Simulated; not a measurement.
Effect of the nuclear size on the fermium ion Fm3+, [Rn] 5f11. Calculated with a radial shooting solver on a logarithmic mesh with Libxc functionals: Dirac Kohn-Sham, relativistic LDA (MacDonald-Vosko exchange, VWN5 correlation), spin-unpolarised, spherical densities, finite nucleus; open shells are shared between the two j in proportion to 2j + 1; Fermi nuclear charge, rms radius 5.89 fm. The rms radius is varied about that value; shifts are against it.

| rms radius (fm) | total energy shift (eV) | density at nucleus (e/bohr^3) | 1s1/2 shift (meV) | 2s1/2 shift (meV) | 5p1/2 shift (meV) | 6s1/2 shift (meV) | 6p1/2 shift (meV) | 5f7/2 shift (meV) | 7s1/2 (empty) shift (meV) |
|---|---|---|---|---|---|---|---|---|---|
| 5.0613 | -206 | 1.325e+07 | -77000 | -14200 | -24.3 | -52.8 | -3.75 | 4.13 | -9.09 |
| 5.6674 | -55.4 | 1.225e+07 | -20700 | -3810 | -6.56 | -14.2 | -1.01 | 1.11 | -2.44 |
| 5.8852 | 0 | 1.194e+07 | 0.000 | 0.000 | 0.000 | 0.000 | 0.000 | 0.000 | 0.000 |
| 6.3266 | 114 | 1.135e+07 | 42700 | 7860 | 13.6 | 29.3 | 2.10 | -2.29 | 5.04 |
| 7.2565 | 363 | 1.032e+07 | 136000 | 25000 | 43.3 | 92.9 | 6.69 | -7.29 | 16.0 |

Slopes of the eigenvalues against <r^2> in GHz/fm^2, as finite differences over the two radii next to the reference (eigenvalue slopes, not the field-shift constants of lines): 1s1/2 1940000, 2s1/2 357000, 5p1/2 616, 6s1/2 1330, 6p1/2 95.0, 5f7/2 -104, 7s1/2 (empty) 229.

Cost: 5 timed runs behind this took 0.29 to 0.36 s of wall time each (median 0.31 s), on one thread of Intel Xeon Platinum 8259CL. The hosts were shared with other jobs.
